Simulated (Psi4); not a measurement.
CH₃ (SMILES [CH3-]), charge -1, singlet, geometry from GFN2-xTB (a gas-phase anion, which may not be bound at this level).

Input for Psi4:
```
memory 2 GB

molecule mol {
-1 1
  C     0.094435    0.098442    0.100706
  H    -0.627209   -0.621425    0.624633
  H     0.663992   -0.608499   -0.598808
  H    -0.603395    0.639270   -0.630059
}

set basis 6-31g
set reference rhf

energy('mp4')
print_variables()
```

**Question.** What does this run give for the total energy, nuclear repulsion energy, number of basis functions, MP2 correlation energy?

**Answer.** 
| Quantity | Result |
|---|---|
| total energy | -39.5636 Eh |
| nuclear repulsion energy | 9.2036 Eh |
| number of basis functions | 15 |
| MP2 correlation energy | -0.0979 Eh |

A gas-phase anion may not be bound at this level; its values then depend on the basis.
